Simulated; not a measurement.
Candidate structures and what became of them. [GeI2]+. Multiplicity 2 throughout.

Atoms are numbered as in this geometry, which each start damages in one way:

```xyz
3

Ge     0.0000     0.0000     1.0640
I      1.0294    -1.7298    -0.5320
I     -1.0294     1.7298    -0.5320
```
Charge +1, spin multiplicity 2.

The numbers are results of PBE0/def2-TZVP with def2 ECPs, unrestricted, not measurements.

```json
[
 {"": "A", "start": "every atom displaced at random, sigma 0.20 A", "first stationary point": "minimum", "final structure": "same bonds", "point group": "C2v", "ΔE (kcal/mol)": "0.0"},
 {"": "B", "start": "bond Ge1-I3 stretched by 1.4 A", "first stationary point": "minimum", "final structure": "same bonds", "point group": "C2v", "ΔE (kcal/mol)": "0.0"},
 {"": "C", "start": "all coordinates scaled by 0.88", "first stationary point": "minimum", "final structure": "same bonds", "point group": "C2v", "ΔE (kcal/mol)": "0.0"},
 {"": "D", "start": "positions of Ge1 and I2 exchanged", "first stationary point": "minimum", "final structure": "lost Ge–I; formed I–I (bonds: 1 Ge–I, 1 I–I)", "point group": "Cs", "ΔE (kcal/mol)": "30.5"},
 {"": "E", "start": "every atom displaced at random, sigma 0.30 A", "first stationary point": "minimum", "final structure": "same bonds", "point group": "C2v", "ΔE (kcal/mol)": "0.0"},
 {"": "F", "start": "all coordinates scaled by 1.25", "first stationary point": "minimum", "final structure": "same bonds", "point group": "C2v", "ΔE (kcal/mol)": "0.0"},
 {"": "G", "start": "every atom displaced at random, sigma 0.10 A", "first stationary point": "minimum", "final structure": "same bonds", "point group": "C2v", "ΔE (kcal/mol)": "0.0"}
]
```

ΔE is the electronic energy of the final structure above the lowest one found. Bonds are judged by distance (1.2 times the sum of covalent radii, 1.32 for bridging hydrogen, 1.5 where pieces are held stiffly; atoms across a flat four-ring of two O, N, S or halogen bridges, and doubly bridged s-block atoms, are not joined). An optimiser finds the nearest stationary point, so a lower structure may exist.
Spin–orbit coupling is left out, which matters for heavy atoms.
